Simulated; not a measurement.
Molecule: C6H11 (charge 0, doublet). It need not be the lowest isomer of its formula. 
Geometry from a B3LYP-D3(BJ)/def2-TZVP optimisation:
```xyz
17

C      2.6470    -0.0155    -0.5307
C      1.1603     0.3083    -0.6342
C      0.3246    -0.3979     0.4398
C     -1.1504    -0.0742     0.3338
C     -1.6521     1.0199     1.0164
C     -1.9567    -0.8568    -0.4738
H      3.0493     0.2872     0.4392
H      3.2209     0.4982    -1.3041
H      2.8249    -1.0881    -0.6409
H      0.7837     0.0231    -1.6206
H      1.0064     1.3879    -0.5499
H      0.4698    -1.4781     0.3536
H      0.6932    -0.1092     1.4277
H     -2.6936     1.3015     0.9337
H     -1.0205     1.6240     1.6536
H     -1.5626    -1.7164    -0.9989
H     -3.0073    -0.6318    -0.6017
```
Charge 0, spin multiplicity 2.

Total electronic energies in hartree. Correlated levels leave the core frozen unless marked. UHF or UKS for open shells. Spin-orbit coupling is left out. Non-relativistic. CBS marks a two-point X^-3 extrapolation of the correlation energy; Hartree-Fock from the larger set. The bracket is a focal-point correction in the basis named.

The UHF reference is spin-contaminated (<S^2> 0.20 over the pure value in the largest basis). 

| level | program | energy (Eh) |
|---|---|---|
| HF/cc-pVTZ | unnamed code | -233.65557 |
| HF/cc-pVQZ | unnamed code | -233.67028 |
| PBE-D3(BJ)/def2-TZVPD | unnamed code + dftd3 | -234.96118 |
| revPBE-D3(BJ)/def2-TZVPD | unnamed code + dftd3 | -235.24485 |
| B3LYP-D3(BJ)/def2-TZVPD | unnamed code + dftd3 | [?] |
| PBE0/6-31G* | unnamed code | -234.90479 |
| PBE0/def2-SVP | unnamed code | -234.73965 |
| PBE0-D4/def2-TZVPD | unnamed code + dftd4 | -235.00045 |
| PBE0/def2-TZVPD | unnamed code | -234.98991 |
| r2SCANh/def2-TZVPD | unnamed code | -235.12992 |
| r2SCAN0/def2-TZVPD | unnamed code | -235.11983 |
| LC-wPBE-D3(BJ)/def2-TZVPD | unnamed code + dftd3 | -235.14291 |
| LC-wPBE/def2-TZVPD | unnamed code | -235.13067 |
| wB97M-V/def2-TZVPD | unnamed code | [?] |
| SCS-MP2/6-31G | unnamed code | -233.99485 |
| SCS-MP2/cc-pVTZ | unnamed code | -234.64182 |
| CCSD/STO-3G | unnamed code | -231.18398 |
| CCSD/6-31G | unnamed code | -234.06982 |
| CCSD/cc-pVDZ | unnamed code | -234.48040 |
| CCSD/cc-pwCVTZ | unnamed code | -234.72198 |
| CCSD(T)/STO-3G | unnamed code | -231.18732 |
| CCSD(T)/6-31G | unnamed code | -234.08493 |
| RI-MP2/CBS(cc-pVTZ,cc-pVQZ)+[CCSD(T)-MP2]/cc-pVTZ | unnamed code | -234.8753 |

Task: Fill in the missing entries.

Result: 
- B3LYP-D3(BJ)/def2-TZVPD, energy (Eh): -235.32037
- wB97M-V/def2-TZVPD, energy (Eh): -235.14695
